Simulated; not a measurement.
Values are calculated unless marked as measured or tabulated.
Cm95+, configuration 1s1.

Code: a radial shooting solver on a logarithmic mesh with Libxc functionals. Model: Dirac Kohn-Sham, exchange-only PBE, spin-unpolarised, spherical densities, finite nucleus; Fermi nuclear charge, rms radius 5.8153 fm.

Energy parts (hartree):
part                   energy
total              -5361.3263
kinetic             7435.5859
electron-nucleus  -12802.8941
Hartree               37.9661
exchange             -31.9841

Orbitals (lengths in bohr, moments of r in powers of bohr):
| orbital | occ. | eigenvalue (hartree) | <1/r> | small-component weight |
|---|---|---|---|---|
| 1s1/2 | 1 | -5331.485 | 133.4 | 1.42e-01 |
| 2s1/2 | 0 | -1376.043 | 35.95 | 3.68e-02 |
| 2p1/2 | 0 | -1374.283 | 36.04 | 3.68e-02 |
| 2p3/2 | 0 | -1171.222 | 25.48 | 3.14e-02 |

The highest occupied level is 1s1/2 at -145077 eV. For comparison, the ionisation energy in NIST's Atomic Spectra Database is 145740 eV (theoretical). In exact Kohn-Sham theory the highest level is minus the ionisation energy, but local and semilocal functionals leave it too shallow, through self-interaction and a potential that decays too fast; potentials with the right tail come closer. Summed over all electrons, <r^2> = 0.0002272 bohr^2, which gives a Langevin (diamagnetic) susceptibility term of -0.00018 x 10^-6 cm^3/mol. The density falls to 0.001 e/bohr^3 at r = 0.10 bohr.

Beside tabulated values, note that spin-unpolarised runs miss the spin-polarisation part of the exchange energy of open shells.

Timing: the calculation behind this needed 0.02 s (wall time) on one thread (processor not recorded).
